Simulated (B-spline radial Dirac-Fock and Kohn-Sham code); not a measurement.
# Energy-loss ionisation edge N3 of Cm

System: the Cm atom, configuration 1s2 2s2 2p6 3s2 3p6 3d10 4s2 4p6 4d10 4f14 5s2 5p6 5d10 5f7 6s2 6p6 6d1 7s2. Model: the first Born approximation with generalised oscillator strengths from a Dirac-Hartree-Slater potential (longitudinal and transverse terms; continuum final states only, so no white lines or fine structure). Program: a radial finite-basis atomic code. The edge is taken at 1207.0 eV (tabulated value).

Generalised oscillator strength df/dE of the whole subshell in 10⁻³ per eV, against momentum transfer:

```
q (1/a₀)  1 eV above  15 eV above  50 eV above  65 eV above
  0.0400        1.40         1.31         1.25         1.23
  0.0527        1.40         1.31         1.25         1.23
  0.0695        1.40         1.31         1.25         1.23
  0.0916        1.40         1.31         1.25         1.23
   0.121        1.40         1.31         1.25         1.23
   0.159        1.40         1.31         1.25         1.23
   0.210        1.40         1.31         1.25         1.23
   0.277        1.40         1.31         1.25         1.23
   0.365        1.39         1.31         1.25         1.24
   0.481        1.39         1.31         1.25         1.24
   0.634        1.38         1.31         1.25         1.24
   0.836        1.36         1.31         1.26         1.25
    1.10        1.34         1.31         1.27         1.26
    1.45        1.29         1.30         1.28         1.27
    1.91        1.23         1.29         1.29         1.29
    2.52        1.13         1.26         1.30         1.30
    3.33        1.02         1.19         1.27         1.30
    4.39       0.903         1.06         1.17         1.22
    5.78       0.793        0.865        0.963         1.04
    7.62       0.602        0.619        0.679        0.754
    10.0       0.303        0.349        0.389        0.432
    13.2       0.114        0.153        0.173        0.187
    17.5      0.0333       0.0471       0.0527       0.0552
    23.0     0.00239      0.00770      0.00973      0.00997
    30.3    0.000821      0.00161      0.00193      0.00196
    40.0    0.000255     0.000481     0.000578     0.000586
```

As q goes to zero the values tend to the optical oscillator strength. At 65 eV above the edge the largest value on this grid is at q = 2.52 per a₀; a free electron at rest would take up the loss of 1272 eV at q = 9.67 per a₀, where the Bethe ridge forms once the loss is well above the edge energy.

Values without a named source are computed, but for edge energies of neutral atoms, which are taken from tables.
